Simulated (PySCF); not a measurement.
**Finite-field polarisability of At⁻ (astatine, charge -1)**

[Rn], closed-shell 1S. Computed with PySCF 2.14 in aug-cc-pVTZ-PP with ECP60MDF (6s5p4d2f, 55 functions), with a scalar-relativistic core potential. Frozen: 5s2 5p6 5d10. Energy changes in a uniform field (μhartree):

| axis | F (au) | HF | MP2 | CCSD | CCSD(T) |
| --- | --- | --- | --- | --- | --- |
| x | 0.0017 | -100.628 | -107.649 | -107.550 | -109.300 |
| x | 0.0034 | -402.686 | -430.798 | -430.413 | -437.424 |

(1) Derive α along x at CCSD(T) from the two fields.

(2) And the mean polarisability at each level?

The polarisability of an anion needs two sets of diffuse s and p functions; this basis lacks them, so these values show the method and not the converged property.

Answers

(1) With ΔE = −αF²/2 − γF⁴/24, α = −(16 ΔE(F) − ΔE(2F))/(6F²) = 75.63 bohr³.

(2) HF 69.63, MP2 74.49, CCSD 74.42, CCSD(T) 75.63 bohr³.
